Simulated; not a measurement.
All-electron atom: Sg8+ in [Rn] 5f12 (the NIST ground configuration). Calculated with a radial shooting solver on a logarithmic mesh with Libxc functionals: scalar-relativistic Kohn-Sham, PBEsol, spin-unpolarised, spherical densities, point nucleus.

Normalised radial functions P(r) = r R(r), r in bohr:

```
   r/bohr * 4f, o 5p (the largest magnitude, 1.95, reaches the edge; | marks zero, & curves that meet)
 0.002131                             &
 0.002888                             *o
 0.003914                             *o
 0.005263                             * o
 0.007132                             *  o
 0.009666                             *   o
    0.013                             *    o
  0.01761                             *     o
  0.02368                             *      o
  0.03209                             |*    o
  0.04349                             | &
  0.05848                         o   |   *
  0.07925                    o        |       *
   0.1074                     o       |             *
   0.1444                             |o                   *
   0.1957                             |           o              *
   0.2652                             |         o                *
   0.3566                       o     |                   *
   0.4833        o                    |          *
    0.655         o                   |   *
   0.8806                   o         |*
    1.193                          o  *
    1.617                             &
    2.175                             &
    2.947                             &
    3.994                             &
     5.37                             &
```

4f: eigenvalue -877.73 eV, 0 radial nodes, <r> = 0.276 bohr, 90 % of the charge inside 0.421 bohr. 5p: eigenvalue -489.81 eV, 3 radial nodes at r = 0.0492, 0.140, 0.326 bohr, <r> = 0.578 bohr, 90 % of the charge inside 0.818 bohr.

The run behind this took 0.23 s of wall time on one thread (processor not recorded).
